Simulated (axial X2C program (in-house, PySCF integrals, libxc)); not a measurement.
## Photoelectron levels of PdAt⁻ by EOM-IP-CCSD

Calculated with an axial X2C code built on PySCF integrals: two-component X2C with atomic mean-field Coulomb and Gaunt terms, Gaussian nuclei, basis At dyall-acv3z, Pd dyall-acv3z with contracted cores.

R = 2.644 Å (near the PBE0 minimum at charge -1 of the determinant lowest at the starting distance; the state shown can have its own minimum elsewhere).

Vertical detachment energies of PdAt⁻ to the states of PdAt:

```json
{"Ω of PdAt": "3/2", "vertical detachment energy (eV)": "2.241", "above lowest (cm⁻¹)": "0", "ionised spinor": "48% At pπ, 43% Pd dπ", "one-hole weight": "0.94"}
{"Ω of PdAt": "1/2", "vertical detachment energy (eV)": "2.366", "above lowest (cm⁻¹)": "1008", "ionised spinor": "47% Pd dσ, 29% At pσ, 10% Pd sσ", "one-hole weight": "0.94"}
{"Ω of PdAt": "1/2", "vertical detachment energy (eV)": "2.874", "above lowest (cm⁻¹)": "5101", "ionised spinor": "70% Pd dπ, 15% At pπ, 9% Pd dσ", "one-hole weight": "0.92"}
{"Ω of PdAt": "5/2", "vertical detachment energy (eV)": "2.907", "above lowest (cm⁻¹)": "5370", "ionised spinor": "100% Pd dδ", "one-hole weight": "0.92"}
```

This point took 16 s on 1 thread of Arm Neoverse V1, with other jobs on the host.

Reference electrons by ω block (each with its −ω partner): 1/2: 38, 3/2: 20, 5/2: 7, 7/2: 1. 18 electrons of PdAt⁻ correlated (inner shells frozen), 84 natural virtual spinors (a truncated set); levels can be off by some tenths of an eV. Roots sought by Ω: (1/2: 4, 3/2: 3, 5/2: 1); the list ends where they run out and leaves out roots under 60 % one-particle weight. The solver can skip a root, and states that need a further excitation, which the method places far too high, are missing though they may lie low or lowest. T1 of the reference 0.019 (Lee–Taylor). Number of frozen shells: At 5 s, 4 p, 3 d, 1 f; Pd 4 s, 3 p, 1 d.
